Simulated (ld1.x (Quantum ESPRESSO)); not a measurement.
## Plane-wave convergence, TM potential for zinc

Zn (Z = 30), norm-conserving Troullier–Martins (Kleinman–Bylander form), made with ld1.x (Quantum ESPRESSO) 7.5 (PBE, fully relativistic). Core [Ne] 3s2, reference 3p6 3d10 4s1.75 4p0.25. Waves: 4s (bound): rc 2.10 bohr; 3d (bound): rc 0.70 bohr; 3p (bound): rc 1.20 bohr. Local part: the p channel. Core correction: none.

Open shells are filled in proportion to 2j + 1 (rel_dist='average').

Occupied shells without a wave of their own: 4p. They enter only through the test configuration that unscreens the potential.

The pseudo-atom Hamiltonian at the reference potential is diagonalised in spherical Bessel functions j_l(qr) that vanish at 20 bohr, with q² up to the cutoff. All-electron valence levels (Ry): 4s -0.4692, 3d3/2 -0.8058, 3d5/2 -0.7796, 3p1/2 -6.3254, 4p1/2 -0.1069, 3p3/2 -6.1002, 4p3/2 -0.1023.

Task: How do the lowest levels (Ry) of each channel move with the cutoff, and are there ghosts?

Result:

| cutoff (Ry) | s #1 | s #2 | s #3 | d3/2 #1 | d3/2 #2 | d5/2 #1 | d5/2 #2 | p1/2 #1 | p1/2 #2 | p1/2 #3 | p3/2 #1 | p3/2 #2 | f #1 | Σ f·Δε (mRy) |
| --- | --- | --- | --- | --- | --- | --- | --- | --- | --- | --- | --- | --- | --- | --- |
| 8 | -0.4615 | -0.0159 | 0.0843 | 0.0471 | 0.1364 | 0.0471 | 0.1364 | -1.3395 | -0.0147 | 0.0728 | -1.3395 | -0.0147 | 0.0984 | 37413.0 |
| 25 | -6.3252 | -0.4683 | -0.0158 | 0.0467 | 0.1343 | 0.0467 | 0.1343 | -4.4415 | -0.0648 | 0.0423 | -4.4415 | -0.0648 | 0.0984 | 18773.1 |
| 50 | -8.9339 | -0.4692 | -0.0158 | 0.0462 | 0.1305 | 0.0462 | 0.1305 | -5.9386 | -0.0965 | 0.0336 | -5.9386 | -0.0965 | 0.0984 | 9776.0 |
| 100 | -9.1390 | -0.4692 | -0.0158 | 0.0412 | 0.0954 | 0.0413 | 0.0961 | -6.1735 | -0.1042 | 0.0319 | -6.1735 | -0.1042 | 0.0984 | 8315.1 |
| 180 | -9.1415 | -0.4692 | -0.0158 | -0.4514 | 0.0485 | -0.4371 | 0.0486 | -6.1744 | -0.1042 | 0.0319 | -6.1744 | -0.1042 | 0.0984 | 3469.3 |
| 400 | -9.1416 | -0.4692 | -0.0158 | -0.8050 | 0.0481 | -0.7794 | 0.0481 | -6.1745 | -0.1042 | 0.0319 | -6.1745 | -0.1042 | 0.0984 | 0.0 |

Result: ghost state, extra bound levels that the all-electron valence spectrum of the same l lacks: s at -124.4 eV (a true bound ghost makes a file unfit for plane-wave use); 10 mRy is reached at over 300 Ry and 1 mRy at over 300 Ry.

Note: ghost state, extra bound levels that the all-electron valence spectrum of the same l lacks: s at -124.4 eV. A true bound ghost makes a file unfit for plane-wave use. The potential misses its own reference levels by up to 2.1 eV, so it is not fit for use.

The run behind this took 3.8 s of wall time on one thread (processor not recorded).
